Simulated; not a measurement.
Mc, 115 electrons, occupied as [Rn] 5f14 6d9 7s2 7p4 (a chosen configuration; the ground configuration is not known). Method: scalar-relativistic Kohn-Sham, exchange-only PBE, spin-polarised, spherical densities, point nucleus; open shells are filled with parallel spins first (spin-orbit coupling, left out, can overturn this in heavy ions); computed with a radial shooting solver on a logarithmic mesh with Libxc functionals.

Normalised radial functions P(r) = r R(r), r in bohr:

r	6p down	6d down	7p down
0.0005125	0.0027	0.0000	0.0008
0.0006014	0.0034	0.0000	0.0010
0.0007058	0.0044	0.0000	0.0013
0.0008349	0.0056	0.0000	0.0016
0.0009797	0.0071	0.0000	0.0021
0.00115	0.0091	0.0001	0.0027
0.001349	0.0115	0.0001	0.0034
0.001583	0.0146	0.0001	0.0043
0.001858	0.0184	0.0002	0.0054
0.00218	0.0233	0.0003	0.0068
0.002559	0.0293	0.0004	0.0086
0.003027	0.0372	0.0007	0.0109
0.003552	0.0466	0.0010	0.0136
0.004168	0.0580	0.0015	0.0170
0.004892	0.0719	0.0022	0.0210
0.00574	0.0884	0.0033	0.0259
0.006736	0.1078	0.0049	0.0316
0.007905	0.1300	0.0072	0.0381
0.009277	0.1548	0.0106	0.0453
0.01097	0.1826	0.0158	0.0535
0.01288	0.2091	0.0228	0.0612
0.01511	0.2331	0.0327	0.0683
0.01774	0.2510	0.0462	0.0735
0.02081	0.2580	0.0642	0.0755
0.02442	0.2482	0.0875	0.0726
0.02866	0.2158	0.1164	0.0631
0.03363	0.1562	0.1503	0.0456
0.03979	0.0629	0.1891	0.0182
0.04669	-0.0499	0.2246	-0.0148
0.05479	-0.1720	0.2514	-0.0505
0.0643	-0.2795	0.2599	-0.0819
0.07546	-0.3413	0.2388	-0.0998
0.08855	-0.3259	0.1789	-0.0951
0.1039	-0.2151	0.0770	-0.0623
0.1219	-0.0182	-0.0577	-0.0043
0.1442	0.2288	-0.2073	0.0680
0.1693	0.4168	-0.3160	0.1224
0.1986	0.4674	-0.3469	0.1357
0.2331	0.3258	-0.2684	0.0921
0.2736	0.0139	-0.0820	-0.0010
0.321	-0.3576	0.1663	-0.1094
0.3767	-0.6230	0.3932	-0.1826
0.4421	-0.6379	0.5058	-0.1773
0.523	-0.3360	0.4335	-0.0759
0.6137	0.1611	0.1843	0.0772
0.7202	0.6825	-0.1743	0.2213
0.8452	1.0540	-0.5416	0.2929
0.9918	1.1816	-0.8232	0.2560
1.164	1.0768	-0.9621	0.1153
1.366	0.8282	-0.9514	-0.0904
1.603	0.5449	-0.8257	-0.3064
1.896	0.2972	-0.6296	-0.4905
2.225	0.1415	-0.4357	-0.5945
2.611	0.0567	-0.2713	-0.6224
3.064	0.0187	-0.1515	-0.5864
3.596	0.0050	-0.0753	-0.5071
4.22	0.0010	-0.0330	-0.4068
4.952	0.0002	-0.0125	-0.3038
5.811	0.0000	-0.0040	-0.2108
6.874	0.0000	-0.0010	-0.1312
8.067	0.0000	-0.0002	-0.0752
9.467	0.0000	0.0000	-0.0381
11.11	0.0000	0.0000	-0.0168

6p down: eigenvalue -88.347 eV, 4 radial nodes at r = 0.0436, 0.123, 0.275, 0.585 bohr, <r> = 1.07 bohr, 90 % of the charge inside 1.52 bohr. 6d down: eigenvalue -23.324 eV, 3 radial nodes at r = 0.114, 0.289, 0.669 bohr, <r> = 1.44 bohr, 90 % of the charge inside 2.11 bohr. 7p down: eigenvalue -3.527 eV, 5 radial nodes at r = 0.0436, 0.123, 0.273, 0.568, 1.28 bohr, <r> = 3.26 bohr, 90 % of the charge inside 5.01 bohr.

Cost: the calculation behind this took 0.59 s on one thread (processor not recorded).
